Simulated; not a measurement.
**A barrier at the coupled-cluster level**

Start structure (CH$_{4}$F$_{2}$OSi, singlet), relaxed at PBE0-D4/def2-TZVP:

Si1  (-1.164, 0.287, 0.524)
O2  (-0.158, 0.075, -0.714)
C3  (1.214, -0.256, -0.639)
H4  (-0.824, 1.437, 1.374)
F5  (-2.604, 0.488, -0.087)
F6  (-1.201, -1.002, 1.445)
H7  (1.770, 0.476, -0.045)
H8  (1.614, -0.256, -1.653)
H9  (1.354, -1.249, -0.204)
(Å)

The step: CH₄F₂OSi ([CH3][O][SiH]([F])[F]) → CH₄O ([CH3][OH]) + SiF₂ (still joined by a long Si–O bond); bonds formed: O2–H4; bonds broken: Si1–H4; bonds weakened to dative contacts: Si1–O2. Basis: def2-TZVPP and def2-QZVPP; cores frozen in the correlated methods. Extrapolation: Hartree–Fock as exp(−7.88 √X), correlation as X^−2.97. Energies below are by CCSD(T) at an estimated basis limit (MP2 extrapolated from triple and quadruple zeta, plus CCSD(T) − MP2 in triple zeta).

Question: What are the electronic barrier and the energy of the step, from the start structure to the end structure? (To be estimated.)

Answer: Computed: Barrier 3.500 eV; step energy 2.193 eV (uphill); reverse barrier, their difference, 1.306 eV. Barrier and step energy count from the start structure, the reverse barrier from the end structure.

The saddle point: One imaginary mode of 1486i cm⁻¹.
```csv
pair,start (Å),saddle (Å),end (Å)
O2–H4,2.58,1.27,0.96
Si1–O2,1.61,1.79,2.08
Si1–H4,1.47,1.64,2.57
```

Zero-point energy (harmonic, PBE0-D4): ZPE is 1.569 eV at the start and 1.461 eV at the saddle, so the barrier goes from 3.500 to 3.391 eV.

T1 diagnostic: at most 0.015. The restricted Hartree–Fock reference is unstable towards an unrestricted one at one or more of these structures.

Losses and insertions of silylenes and their heavier kin drive the gas-phase chemistry of silicon and germanium vapour deposition.

Labels in which every atom is bracketed show which atoms are joined, not bond orders.

For scale, one of the runs: CCSD(T)/def2-TZVPP, 222 basis functions, launched by `dft run in.yaml --threads 4 --pin off --events-out ev --progress --plain --max-ram 9574MiB`. Time: 110 s of wall clock on 4 CPU threads of an Arm Neoverse V2; the host was shared. Peak host memory: 3.7 GiB.
